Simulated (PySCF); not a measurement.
C₂H₆N (SMILES C[N-]C), charge -1, singlet, geometry from GFN2-xTB.

Here is a job for PySCF.
```python
from pyscf import gto, scf, dft, solvent

mol = gto.Mole()
mol.atom = '''
    C    -0.00450711   -0.16012117    1.14423294
    N     0.05359214    0.63577940   -0.00002007
    C    -0.02236646   -0.15868797   -1.14422288
    H     0.82977693   -0.94369191    1.23989698
    H     0.05529176    0.46516035    2.04681331
    H    -0.95658511   -0.79311257    1.25393224
    H     0.81031525   -0.94213013   -1.25387748
    H     0.02334443    0.46772410   -2.04684276
    H    -0.97604679   -0.79155078   -1.23984221
'''
mol.basis = '6-31+g*'
mol.charge = -1
mol.verbose = 3
mol.build()

mf = dft.RKS(mol)
mf.xc = 'm062x'
mf = mf.PCM()
mf.with_solvent.method = 'C-PCM'
mf.with_solvent.eps = 32.613
mf.kernel()
```

**Question.** What is the computed number of basis functions (PySCF with M062X/6-31+G*, C-PCM(methanol))?

**Answer.** 66

**Question.** Predict the HOMO energy from M062X/6-31+G*, C-PCM(methanol).

**Answer.** -4.98 eV

**Question.** What Mulliken (on the basis functions themselves) charges in atom order does M062X/6-31+G*, C-PCM(methanol) give?

**Answer.** C1 -0.48, N2 -0.78, C3 -0.48, H4 0.10, H5 0.16, H6 0.10, H7 0.10, H8 0.16, H9 0.10

**Question.** Roughly what does it cost on one core?

**Answer.** very roughly 25 core-seconds.
